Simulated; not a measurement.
Species: C₂H₄BN, SMILES `BN=C=C` with one electron removed (charge 1, multiplicity 2), formula C2H4BN.

**Question.** How many basis functions does frozen-core CCSD(T)/cc-pVTZ // CAM-B3LYP-D3(BJ)/def2-TZVP use, how many core orbitals are frozen, and how many electrons are correlated?

**Answer.** 176 basis functions and 4 frozen orbitals, which leaves 19 correlated electrons. Core time is of the order of minutes.
